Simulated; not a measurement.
Fm42+, configuration [Kr] 4d10 4f12. Calculated with a radial shooting solver on a logarithmic mesh with Libxc functionals: scalar-relativistic Kohn-Sham, OLYP, spin-polarised, spherical densities, point nucleus; open shells are filled with parallel spins first (spin-orbit coupling, left out, can overturn this in heavy ions).

Normalised radial functions P(r) = r R(r), r in bohr:

| r | 4p up | 4p down |
|---|---|---|
| 0.0005009 | 0.0054 | 0.0054 |
| 0.0006368 | 0.0079 | 0.0079 |
| 0.0008095 | 0.0115 | 0.0115 |
| 0.001029 | 0.0168 | 0.0168 |
| 0.001308 | 0.0244 | 0.0244 |
| 0.001663 | 0.0355 | 0.0355 |
| 0.002114 | 0.0514 | 0.0514 |
| 0.002688 | 0.0742 | 0.0742 |
| 0.003444 | 0.1079 | 0.1078 |
| 0.004378 | 0.1537 | 0.1536 |
| 0.005566 | 0.2168 | 0.2166 |
| 0.007075 | 0.3012 | 0.3010 |
| 0.008995 | 0.4101 | 0.4098 |
| 0.01143 | 0.5429 | 0.5425 |
| 0.01454 | 0.6914 | 0.6908 |
| 0.01848 | 0.8337 | 0.8330 |
| 0.02349 | 0.9285 | 0.9277 |
| 0.02986 | 0.9129 | 0.9122 |
| 0.03796 | 0.7140 | 0.7134 |
| 0.04826 | 0.2826 | 0.2822 |
| 0.06135 | -0.3459 | -0.3458 |
| 0.07799 | -0.9886 | -0.9880 |
| 0.09915 | -1.3160 | -1.3148 |
| 0.126 | -0.9982 | -0.9969 |
| 0.1615 | 0.0550 | 0.0558 |
| 0.2053 | 1.3221 | 1.3219 |
| 0.261 | 2.1064 | 2.1058 |
| 0.3318 | 2.0007 | 2.0008 |
| 0.4218 | 1.2704 | 1.2712 |
| 0.5363 | 0.5301 | 0.5311 |
| 0.6817 | 0.1369 | 0.1374 |
| 0.8667 | 0.0197 | 0.0198 |

4p up: eigenvalue -2891.3 eV, 2 radial nodes at r = 0.0541, 0.160 bohr, <r> = 0.297 bohr, 90 % of the charge inside 0.426 bohr. 4p down: eigenvalue -2887.2 eV, 2 radial nodes at r = 0.0541, 0.160 bohr, <r> = 0.297 bohr, 90 % of the charge inside 0.426 bohr.

The calculation behind this took 0.22 s of wall time on one thread (processor not recorded).
